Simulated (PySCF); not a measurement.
## Dipole moment and polarisability of `[H]/N=C/[C@]1(C)N[C@@H]1CF`

Compound: C5H9FN2.
SMILES with atom numbers: `[H]/[N:4]=[CH:3]/[C@:2]1([CH3:1])[NH:5][C@@H:6]1[CH2:7][F:8]` (hydrogens: H9, H10, H11 on C1; H12 on C3; H13 on N4; H14 on N5; H15 on C6; H16, H17 on C7)

Geometry (GFN2-xTB, Å), atoms numbered from 1 in this order:
```
atom  x, y, z in Å
C1     0.9806   -1.7454   -0.0734
C2     0.3039   -0.4117   -0.2895
C3     1.1761    0.7669   -0.1244
N4     2.3049    0.6419    0.4160
N5    -0.7369   -0.3887   -1.3080
C6    -1.1492   -0.2850    0.0635
C7    -1.7742    0.9746    0.6317
F8    -1.5485    2.0627   -0.1756
H9     1.3671   -1.7974    0.9403
H10    1.8150   -1.8454   -0.7621
H11    0.2757   -2.5526   -0.2471
H12    0.7714    1.7112   -0.5141
H13    2.8510    1.4972    0.4834
H14   -0.7976    0.4887   -1.8182
H15   -1.6229   -1.1822    0.4508
H16   -1.3618    1.2155    1.6181
H17   -2.8615    0.8617    0.6987
```

Level: CAM-B3LYP/def2-SVPD (PySCF), static field, nuclei fixed, core orbitals frozen in the response. The polarisability tensor in these axes (au):

```
x   88.29 -0.42  3.63
y   -0.42 71.69  1.01
z    3.63  1.01 63.42
```

Task: Diagonalise the tensor; give its mean and Δα, where Δα² is half the sum of the squared differences of the eigenvalues.

Result: Principal values 62.77, 71.81 and 88.81 au; mean 74.47 au = 11.03 Å³ = 12.28 × 10⁻⁴⁰ C²·m²/J; Δα = 22.90 au (31 % of the mean).

Task: What is the dipole moment, and where does it point?

Result: (-1.22, 1.05, 1.08) D, 1.94 D in size, pointing from the negative to the positive side. Measured along this direction, the outermost atoms are H10 at the negative end and H17 at the positive end.

Task: Refractivity n − 1 of an ideal gas of it at 298.15 K and 1 atm, from the electronic α?

Result: N = p/kT = 2.4615 × 10¹⁹ cm⁻³, so n − 1 = 2π × N × 11.03 × 10⁻²⁴ cm³ = 1707 × 10⁻⁶ at long wavelengths.

Task: Rayleigh depolarisation ratio (linearly polarised light, static tensor)?

Result: ρ = 3Δα²/(45ᾱ² + 4Δα²) = 1573.2/(249532 + 2097.7) = 0.00625.

Task: Give the eigenvalues of the traceless quadrupole moment Θ = ½Σq(3rr − r²1), origin at the centre of nuclear charge.

Result: -8.07, -2.58, 10.64 D·Å. The values depend on the origin, since the dipole doesn't vanish. The electronic extent ⟨r²⟩ about the same centre is 987 bohr², a root-mean-square distance of 2.11 Å for the 62 electrons.

Task: Form Σ f/ω² (atomic units) for the 8 lowest TDDFT singlets, given as eV and f, and set it beside the mean polarisability, which is this sum over all singlets: 5.18, 0.0012; 6.17, 0.1418; 6.98, 0.0262; 7.25, 0.0173; 7.35, 0.0158; 7.77, 0.0062; 7.87, 0.1151; 8.16, 0.0246.

Result: They add up to 5.38 au, 7.2 % of the 74.47 au; the largest single term is 2.76 au, from the state at 6.17 eV. Terms in order: 0.03, 2.76, 0.40, 0.24, 0.22, 0.08, 1.38, 0.27 au. Higher excitations give the rest. The strengths listed sum to 0.348.

Isolated species at its GFN2-xTB geometry (one conformer only).

The TDDFT CAM-B3LYP/def2-SVPD run behind this (17 atoms in its input) took 1.9 min on one thread of Intel Xeon at 2.7 GHz, with a peak memory of 1.1 GiB. The host was shared, so the time is rough.
